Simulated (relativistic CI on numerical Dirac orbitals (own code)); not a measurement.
One change at a time: Es²⁹⁺

Base calculation: Dirac-Coulomb-Breit CI, separate exchange-only KLI orbitals for each configuration, model QED, unscaled Slater integrals.

Configuration list (outside the closed core [Kr] 4d10 4f14): 5s²5p⁶5d², 5s²5p⁶5d5f, 5s²5p⁵5d³, 5s²5p⁶5d6s, 5s²5p⁶5d5g, 5s5p⁶5d³, 5s²5p⁵5d²5f, 5s²5p⁶5d6p, 5s²5p⁶5f6s, 5s²5p⁵5d²5g, 5s5p⁶5d²5f, 5s²5p⁶5f², 5s²5p⁵5f³, 5s²5p⁶6s², 5s²5p⁵5f6s². Double excitations out of closed p, d and f shells are left out; levels of such configurations are missing from the list, as are those of other unlisted configurations, and high levels can miss mixing partners. These lack a partner that the ground configuration has and come out too high: 5s²5p⁵5d²5g, 5s5p⁶5d²5f.

Variants: (1) configuration mixing switched off. Shifts of the energy above 5s²5p⁶5d² ³F2, in cm⁻¹, for the lowest level and the first level of each name with at least 55 % of one term (blank where a level changes its place among those of its configuration and J or its character, or is not in the variant):

```json
{"Level": "5s²5p⁶5d² ³F2", "Base": "0", "Δ(1)": "0"}
{"Level": "5s²5p⁶5d² ³P0", "Base": "47724", "Δ(1)": "+683"}
{"Level": "5s²5p⁶5d² ³F3", "Base": "140018", "Δ(1)": "-57"}
{"Level": "5s²5p⁶5d² ³P1", "Base": "168663", "Δ(1)": "+1466"}
{"Level": "5s²5p⁶5d² ¹G4", "Base": "169351", "Δ(1)": "+1466"}
{"Level": "5s²5p⁶5d² ³F4", "Base": "297765", "Δ(1)": "+825"}
{"Level": "5s²5p⁶5d² ¹S0", "Base": "369333", "Δ(1)": "-2175"}
{"Level": "5s²5p⁵5d³ ³I°7", "Base": "1296165", "Δ(1)": "-12296"}
```

At this charge energies of transitions that change n are usually good to better than 1 %, and those within a shell (Δn = 0) to a few per cent. Terms inside the open d or f shell come out 10 to 20 % too wide with unscaled integrals.

Ionisation energy from the two ground configurations alone: base 860.75 eV. The NIST ASD value (theoretical) is 861 eV.

LS names give the leading component of a level, which can be under half, so a name can repeat, a term be missing and a line seem to break the LS rules.

Time and hardware: of two timed runs behind this, the shorter took 1.5 s of wall time and the longer 1.6 s, on one thread of Arm Neoverse V2. The hosts were shared with other jobs, which can slow a run.
